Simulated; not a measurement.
No XV, configuration [Hg] 5f7 6p1 (the NIST ground configuration).

Calculated with a radial shooting solver on a logarithmic mesh with Libxc functionals: Dirac Kohn-Sham, LB94 model potential, spin-unpolarised, spherical densities, finite nucleus; open shells fill j = l - 1/2 first; Fermi nuclear charge, rms radius 5.9 fm (estimated from 0.836 A^(1/3) + 0.57 fm).

Energy parts (eV):
part                   energy
kinetic            1308448.87
electron-nucleus  -2634618.13
Hartree             343067.91
(The LB94 potential has no energy functional, so no total or exchange-correlation energy is given.)

Orbitals (lengths in bohr, moments of r in powers of bohr; <r^-3> diverges for s and p1/2; r(max) is where P^2 peaks):
orbital  occ.  eigenvalue (eV)  <r^-3>    r(max)      <r>
1s1/2       2        -150195.4       -  0.006629  0.01161
2s1/2       2        -29470.99       -   0.04109  0.04776
2p1/2       2        -28604.44       -   0.02823  0.03794
2p3/2       4        -22072.19   52040   0.03860  0.04965
3s1/2       2        -7891.055       -    0.1169   0.1252
3p1/2       2        -7477.180       -    0.1072   0.1166
3p3/2       4        -5933.214   13520    0.1275   0.1375
3d3/2       4        -5274.716    2434   0.09719   0.1178
3d5/2       6        -4982.735    1748    0.1024   0.1237
4s1/2       2        -2331.033       -    0.2590   0.2699
4p1/2       2        -2135.684       -    0.2538   0.2662
4p3/2       4        -1714.130    3756    0.2920   0.3056
4d3/2       4        -1403.304   651.9    0.2784   0.2985
4d5/2       6        -1329.192   453.3    0.2888   0.3096
4f5/2       6        -920.6579   119.5    0.2395   0.2908
4f7/2       8        -899.6758   110.1    0.2441   0.2960
5s1/2       2        -750.5193       -    0.5217   0.5411
5p1/2       2        -667.8898       -    0.5302   0.5544
5p3/2       4        -552.6615    1019    0.6051   0.6340
5d3/2       4        -429.8431   157.0    0.6349   0.6799
5d5/2       6        -412.3494   107.3    0.6571   0.7040
5f5/2       6        -270.0237   20.56    0.7326   0.8259
5f7/2       1        -266.5112   18.81    0.7445   0.8387
6s1/2       2        -312.4779       -     1.029    1.061
6p1/2       1        -281.5636       -     1.078    1.116
6p3/2       0        -250.5470   283.6     1.216    1.247
6d3/2       0        -205.8705   42.45     1.355    1.391
6d5/2       0        -201.0870   29.82     1.393    1.425
7s1/2       0        -175.3457       -     1.843    1.808

The highest occupied level is 5f7/2 at -266.51 eV. For comparison, the ionisation energy in NIST's Atomic Spectra Database is 285 eV (theoretical). In exact Kohn-Sham theory the highest level is minus the ionisation energy, but local and semilocal functionals leave it too shallow, through self-interaction and a potential that decays too fast; potentials with the right tail come closer. Summed over all electrons, <r^2> = 21.54 bohr^2, which gives a Langevin (diamagnetic) susceptibility term of -17.1 x 10^-6 cm^3/mol. The electron density at the nucleus is 1.452e+07 e/bohr^3. The density falls to 0.001 e/bohr^3 at r = 2.20 bohr.

Beside tabulated values, note that spin-unpolarised runs miss the spin-polarisation part of the exchange energy of open shells.

Timing: the calculation behind this needed 0.19 s of wall time on one thread (processor not recorded).
